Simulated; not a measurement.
Reaction (cleavage of the B–Si bond): `[SiH3]B1CN1` + HBr → `BrB1CN1` + SiH₄

Computed with an electronic-structure code on PBE0-D4/def2-TZVP structures; ΔE is electronic, products minus reactants. CCSD(T)/CBS adds triple-zeta CCSD(T) − MP2 to the extrapolated MP2 energy (def2 sets, frozen cores). This one scheme is used for every species. DFT in def2-TZVPP. For Br outer-core shells are correlated without core-valence functions, which leaves a few kJ/mol of doubt a bond. Scalar relativity is left out up to krypton.

`[SiH3]B1CN1`:

Z-matrix (Å, degrees):
```
Si
B 1 1.987
H 1 1.489 2 109.6
H 1 1.489 2 109.8 3 118.4
H 1 1.488 2 112.7 3 -120.7
C 2 1.575 1 153.9 3 -60.7
N 2 1.344 1 146.9 3 119.0
H 6 1.089 2 121.1 1 -78.6
H 6 1.089 2 121.2 1 78.2
H 7 1.003 2 155.9 1 0.3
```

HBr:

Cartesian coordinates in Å:
```
Br 0.449 0.351 -0.424
H -0.449 -0.351 0.424
```

`BrB1CN1`:

Z-matrix (Å, degrees):
```
C
B 1 1.549
N 1 1.480 2 52.4
H 1 1.089 2 121.5 3 -100.7
H 1 1.089 2 121.5 3 100.7
Br 2 1.883 1 154.2 3 180.0
H 3 1.002 1 135.0 2 -179.8
```

SiH₄:

Z-matrix (Å, degrees):
```
Si
H 1 1.485
H 1 1.485 2 109.5
H 1 1.485 2 109.5 3 -120.0
H 1 1.485 2 109.5 3 120.0
```

| level | ΔE (kJ/mol) |
| --- | --- |
| r2SCANh-D4 | -70.6 |
| r2SCAN0-D4 | -71.6 |
| PBE | -64.0 |
| BLYP | -68.2 |
| BHLYP | -74.2 |
| CAM-B3LYP | -70.3 |
| RPA@PBE/def2-TZVPP | -71.2 |
| SCS-MP2/def2-TZVPP | -79.3 |

Task: What does CCSD(T)/CBS give? (Estimate.)

Result: Computed: -71.0 kJ/mol. The listed levels differ from it by 0.4, -0.6, 7.0, 2.8, -3.2, 0.7, -0.2, -8.3 kJ/mol.

Task: What do rigid-rotor, harmonic-oscillator terms from PBE0-D4/def2-TZVP frequencies (298.15 K, 1 bar) make of the CCSD(T)/CBS value? (An estimate is asked.)

Result: the program gave: ΔZPE = +2.4 kJ/mol, ΔH = -70.3 kJ/mol, ΔS = -11 J/(mol·K), ΔG = -67.2 kJ/mol.

Largest T1 diagnostic among the species: 0.014.

From BLYP to BHLYP (50 % exact exchange), in def2-TZVPP and without D4, ΔE moves by −5.9 kJ/mol. Leaving LDA and LC-ωPBE aside and taking each functional with its dispersion term where it has one, the values, not all of them listed here, spread over 10.3 kJ/mol, from B2PLYP to PBE-D4.

CCSD(T)/CBS has its own doubt, a few kJ/mol and more with outer-core shells, so smaller differences from it don't rank the levels.

Wall-clock times of runs on species here (2 to 10 atoms): PBE-D4/def2-TZVPP single point (4 runs), 0.55 to 3.2 s each; PBE0-D4/def2-TZVPP single point (4 runs), 0.45 to 3.3 s each; r2SCAN0-D4/def2-TZVPP single point (4 runs), 0.9 to 5.5 s each; r2SCANh-D4/def2-TZVPP single point (4 runs), 0.85 to 5.5 s each; CCSD(T)/def2-TZVPP single point (4 runs), 0.89 to 88 s each; PBE0-D4/def2-TZVP vibrational analysis (4 runs), 3.5 s to 2.4 min each. They ran on 2 threads of various AMD EPYC and Arm Neoverse processors (where recorded). Some hosts were shared with other jobs. The program was a development build.
